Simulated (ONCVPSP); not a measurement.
**Scattering properties, ONCV potential for silicon (Si)**

* Element: Si
* Generator: ONCVPSP 4.0.1
* Type: optimised norm-conserving Vanderbilt (ONCV)
* Functional: PW91
* Relativity: scalar-relativistic
* Frozen core: [Ne]
* Valence charge: 4
* Reference configuration: 3s2 3p1.75 (charge +0.25)
* Partial waves: 3s: rc 1.35 bohr, ncon 3, nbas 8, qcut 5.7 1/bohr, 2 projectors, debl 4 Ha; 3p: rc 2.15 bohr, ncon 5, nbas 9, qcut 3.1 1/bohr, 3 projectors, debl 1.6 Ha
* Local potential: polynomial inside 0.85 bohr (lpopt 5, dvloc0 0 Ha)
* Core correction: Teter function, fcfact 4.75, rcfact 1.15

The phase is arctan(r·R′/R) of the radial function R(r), unwrapped; energies in Ha, scanned from -2 to 5 Ha. A pole is an energy at which the radial function vanishes at the test radius. The pseudo phase is shifted by a multiple of π to meet the all-electron one at the reference energy, and phase errors are pseudo minus all-electron; the curves can meet again beyond the range given. Levels narrower than the energy grid can be missing from the lists of poles.

```csv
channel,radius (bohr),reference energy (Ha),"poles, all-electron","poles, pseudo",unbroken range about the reference energy with phases within 0.05 rad,phase error 1 Ha above the reference energy (rad)
s,1.37,-0.47,none,4.94,the whole range,-0.004
p,2.18,-0.22,0.99,0.99,the whole range,-0.000
```

Note: ghosts flagged at negative energy: s at -277.2 eV; GHOST(+) flagged for s at 176.0 eV. A true bound ghost makes a file unfit for plane-wave use.

Phases in the s channel:

```csv
E (Ha),all-electron,pseudo
-1.98,0.923,0.911
-1.80,0.866,0.856
-1.62,0.800,0.792
-1.44,0.723,0.716
-1.26,0.630,0.625
-1.08,0.520,0.517
-0.90,0.390,0.388
-0.72,0.240,0.239
-0.54,0.072,0.072
-0.36,-0.106,-0.107
-0.18,-0.285,-0.286
0.00,-0.454,-0.456
0.18,-0.605,-0.608
0.36,-0.736,-0.740
0.54,-0.847,-0.851
0.72,-0.940,-0.945
0.90,-1.019,-1.023
1.08,-1.085,-1.089
1.26,-1.141,-1.145
1.44,-1.190,-1.193
1.62,-1.231,-1.234
1.80,-1.268,-1.270
1.98,-1.300,-1.302
2.16,-1.328,-1.330
2.34,-1.353,-1.355
2.52,-1.376,-1.377
2.70,-1.397,-1.398
2.88,-1.416,-1.416
3.06,-1.433,-1.433
3.24,-1.449,-1.449
3.42,-1.464,-1.464
3.60,-1.478,-1.478
3.78,-1.491,-1.491
3.96,-1.503,-1.504
4.14,-1.515,-1.516
4.32,-1.526,-1.528
4.50,-1.537,-1.540
4.68,-1.548,-1.552
4.86,-1.558,-1.565
```

The ONCVPSP run behind this needed 5 s on one thread (processor not recorded).
